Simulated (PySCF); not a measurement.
[PySCF: shieldings: GIAO PBE0/pcSseg-1; coordinates at the GFN2-xTB level; no solvent; non-relativistic; one averaged value for each set of equivalent atoms; one computed conformer]

Referencing at the same level of theory: 1H (σ = 31.72 ppm) and 13C (σ = 186.93 ppm) against TMS. Shifts are as computed. Against solution values, carbons near 30 ppm lie about +3 ppm off and those near 130 ppm about +5 ppm. Of 1211 compounds with measured shifts, 218 miss one by over three times the rms of a fit or turn the order of signals round; such compounds aren't used in these exercises. OH and NH positions are gas-phase values without hydrogen bonding to other molecules.

Q: Order these molecules by the shift of their most deshielded carbon, lowest δ first.
A. [SiH3][SiH2]Nc1ccccc1
B. C=C/N=C/[C@@H]([SiH3])C(F)(F)F
C. FC(F)(F)[C@@H]1CO1

A: C (132.9 ppm, CF3 carbon), A (151.9 ppm, aromatic carbon bearing nitrogen), B (162.1 ppm, C=N carbon).

Q: Order these molecules by the shift of their most shielded carbon, lowest δ first.
A. [SiH3][SiH2]Nc1ccccc1
B. CC#C[Si@@](C)(N)C(F)(F)F
C. C=C/N=C/[C@@H]([SiH3])C(F)(F)F

A: B (-2.1 ppm, methyl carbon bonded to Si), C (44.0 ppm, sp3 CH bonded to Si), A (118.5 ppm, aromatic CH).

Q: How many 13C and 1H signals does each give (equivalence by symmetry and fast rotation, but not about amide C–N or C=N bonds)? `[SiH3][SiH2]Nc1ccccc1`, `FC(F)(F)[C@@H]1CO1`, `C=C/N=C/[C@@H]([SiH3])C(F)(F)F`, `CC#C[Si@@](C)(N)C(F)(F)F`

A: [SiH3][SiH2]Nc1ccccc1: 4 C, 6 H; FC(F)(F)[C@@H]1CO1: 3 C, 3 H; C=C/N=C/[C@@H]([SiH3])C(F)(F)F: 5 C, 6 H; CC#C[Si@@](C)(N)C(F)(F)F: 5 C, 3 H.

Run times: 4 timed runs behind this (PBE0/pcSseg-1 NMR shielding; inputs of 10 to 20 atoms) took 14 to 96 s of wall time each, on one thread of various Arm Neoverse processors (where recorded). Some hosts were shared with other jobs, which can slow a run.
